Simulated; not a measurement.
The same atomization along the group Cu, Ag, Au.

Gas-phase electronic energies from the program, PBE0-D4/def2-TZVP geometries. CCSD(T)/CBS adds triple-zeta CCSD(T) − MP2 to the extrapolated MP2 energy (def2 sets, frozen cores). This one scheme is used for every species, atoms too. Functionals use def2-TZVPP. No spin–orbit coupling; open shells (•) take unrestricted orbitals. Spin–orbit coupling would lower the free atoms: a little for O; clearly for Br. Elements past krypton have def2 core potentials. For Ag, Au, Br outer-core shells are correlated without core-valence functions, so the limit isn't a true one: a few kJ/mol of doubt a bond, and 10 to 20 or more in all where bonds break to atoms. Scalar relativity is left out up to krypton. One conformer a species, not always the lowest.

| reaction | CCSD(T)/def2-SVP (eV) | revPBE-D4 (eV) | HF/CBS(def2) (eV) |
| --- | --- | --- | --- |
| `[OH2+][Cu-][Br]` → Cu• + Br• + 2 H• + O• | 13.79 | 14.22 | 9.81 |
| `[OH2+][Ag-][Br]` → Ag• + Br• + 2 H• + O• | 13.00 | 13.40 | 9.25 |
| `[OH2+][Au-][Br]` → Au• + Br• + 2 H• + O• | 12.81 | 13.51 | 9.01 |

Question: Give the CCSD(T)/CBS values in the same order. (An estimate is asked.)

Answer: Computed: 14.90, 14.05, 14.23 eV.

Largest T1 diagnostic: 0.022, for Cu•.

For atomizations the MP2-based limit and the directly extrapolated one differ by several kJ/mol either way, and by 10 to 25 for some Ge, Se and Sn compounds, so smaller differences from it don't rank the levels.

Wall times of runs on species here (5 atoms): revPBE-D4/def2-TZVPP single point (3 runs), 1.8 to 2 s each; PBE-D4/def2-TZVPP single point (3 runs), 2.2 to 2.7 s each; PBE0-D4/def2-TZVPP single point (3 runs), 2.8 to 2.9 s each; PBE0-D4/def2-TZVP relaxation (3 runs), 18 to 21 s each; PBE0-D4/def2-TZVP vibrational analysis (3 runs), 66 to 71 s each; CCSD(T)/def2-TZVPP single point (2 runs), 84 s to 2.4 min each. They ran on 2 threads (processor not recorded). The program was a development build.
